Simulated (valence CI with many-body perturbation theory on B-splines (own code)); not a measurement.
Values are calculated unless marked as measured or tabulated.
Th85+: magnetic and hyperfine properties of the levels

Level of theory: valence CI with perturbative core correlation (CI+MBPT): three valence electrons over a frozen Dirac-Fock core [He], radial functions for each j: 11 s, 11 p, 10 d, 8 f, 5 g, 2 h, with the one-electron correlation potential Σ1 (screened to all orders), the two-electron term Σ2, the three-electron term Σ3, Breit, model QED; selected single and double excitations, second order for the rest, scaled by the run's own slope (own B-spline code, finite nucleus).

No measured spectrum was set against this ion. As an estimate, large intervals hold to a few tenths of a per cent, small ones and those within an open d or f shell to about a per cent.

A/g_I is the dipole constant over the nuclear g factor μ/I (μ in nuclear magnetons, uniformly magnetised nucleus), B/Q the quadrupole constant per barn. Both hold the static response of the core; the bare values leave it out. Large factors of s and p1/2 electrons are usually good to 5 to 10 %; those of open d and f shells near neutrality can be off by tens of per cent, and small factors of p3/2, d and f electrons come from cancelling terms and can be off by a factor of two or in sign, in half-filled shells by more. B is blank for J = 1/2, where it vanishes, and for nearly pure S terms. Energies count from the lowest level.

Levels are named by their leading jj configuration (3d3/2^4 stands for four electrons in 3d with j = 3/2), which in mixed levels can hold well under half, so a name can repeat and another be missing. Letters in brackets count levels of one name in rising energy.

```csv
Level,E (eV),g,A/g_I (MHz),A/g_I bare,B/Q (MHz/b),B/Q bare
(2s^2 2p1/2) J=1/2,0,0.585,2.15e+07,2.14e+07,,
(2s 2p1/2^2) J=1/2,388,1.961,6.20e+07,6.14e+07,,
(2s^2 2p3/2) J=3/2,3671,1.278,1630000,1660000,3360000,3360000
(2s 2p1/2 2p3/2) J=3/2 [a],3946,1.592,1.40e+07,1.39e+07,2630000,2630000
(2s 2p1/2 2p3/2) J=5/2,3990,1.275,1.77e+07,1.76e+07,3090000,3100000
(2s 2p1/2 2p3/2) J=1/2,4091,1.276,-2.52e+07,-2.49e+07,,
(2s 2p1/2 2p3/2) J=3/2 [b],4091,0.959,-54600,39200,1580000,1580000
(2p1/2^2 2p3/2) J=3/2,4488,1.285,1530000,1600000,3280000,3290000
(2s 2p3/2^2) J=5/2,7635,1.401,1.38e+07,1.37e+07,252000,252000
(2s 2p3/2^2) J=1/2,7780,1.906,6.25e+07,6.19e+07,,
(2s 2p3/2^2) J=3/2,7780,1.150,-1.06e+07,-1.04e+07,-204000,-204000
(2p1/2 2p3/2^2) J=3/2,8091,1.417,-2450000,-2350000,101000,101000
(2p1/2 2p3/2^2) J=5/2,8112,1.140,5560000,5590000,-8190,-8200
(2p1/2 2p3/2^2) J=1/2,8191,0.585,2.16e+07,2.15e+07,,
(2p3/2^3) J=3/2,11819,1.272,1570000,1640000,-3390000,-3400000
(2s^2 3s) J=1/2,17069,1.969,1.85e+07,1.83e+07,,
(2s^2 3p1/2) J=1/2,17193,0.642,6590000,6570000,,
(2s 2p1/2 3s) J=1/2 [a],17330,2.343,3.63e+07,3.60e+07,,
(2s 2p1/2 3s) J=3/2,17363,1.499,3.42e+07,3.39e+07,-157000,-157000
(2s 2p1/2 3s) J=1/2 [b],17407,0.645,3.19e+07,3.17e+07,,
(2s 2p1/2 3p1/2) J=1/2 [a],17434,0.239,-2950000,-2830000,,
(2s 2p1/2 3p1/2) J=3/2,17466,1.054,3.03e+07,3.01e+07,-152000,-152000
(2s 2p1/2 3p1/2) J=1/2 [b],17534,1.869,6.33e+07,6.27e+07,,
(2p1/2^2 3s) J=1/2,17785,1.971,1.80e+07,1.79e+07,,
(2p1/2^2 3p1/2) J=1/2,17880,0.632,6670000,6640000,,
(2s^2 3p3/2) J=3/2,18277,1.310,506000,518000,1070000,1070000
(2s^2 3d3/2) J=3/2,18349,0.776,317000,317000,208000,209000
(2s 2p1/2 3p3/2) J=3/2 [a],18536,1.376,2610000,2590000,1060000,1060000
(2s 2p1/2 3p3/2) J=5/2,18569,1.285,1.62e+07,1.61e+07,884000,885000
(2s 2p1/2 3p3/2) J=3/2 [b],18579,1.229,9490000,9430000,338000,338000
(2s 2p1/2 3p3/2) J=1/2,18583,1.339,-2.72e+07,-2.69e+07,,
(2s 2p1/2 3d3/2) J=3/2 [a],18594,0.577,-4940000,-4860000,202000,203000
(2s^2 3d5/2) J=5/2,18622,1.184,1010000,1010000,258000,260000
(2s 2p1/2 3d3/2) J=5/2,18631,0.976,1.70e+07,1.69e+07,62900,63900
(2s 2p1/2 3d3/2) J=3/2 [b],18651,1.113,1.66e+07,1.64e+07,156000,157000
(2s 2p1/2 3d3/2) J=1/2,18655,0.448,-2.76e+07,-2.74e+07,,
(2s 2p1/2 3d5/2) J=5/2 [a],18873,1.286,3640000,3600000,221000,223000
(2s 2p1/2 3d5/2) J=7/2,18908,1.203,1.21e+07,1.20e+07,58500,59600
(2s 2p1/2 3d5/2) J=3/2,18921,1.144,-1.52e+07,-1.50e+07,186000,187000
(2s 2p1/2 3d5/2) J=5/2 [b],18922,1.073,1440000,1440000,299000,300000
```

(1) Take the isotope of mass number 229, with I = 5/2, μ = 0.46 μN and Q = 3.11 b. What is the hyperfine structure of (2s 2p1/2^2) J=1/2?

Answers

(1) From the table A = 1.14e+07 MHz. Shifts from the centre of gravity in MHz: F = 2: -2.00e+07, F = 3: 1.42e+07.

The run behind this took 94 s (wall time) on one thread of Arm Neoverse V1. The host was shared, so the time is rough.
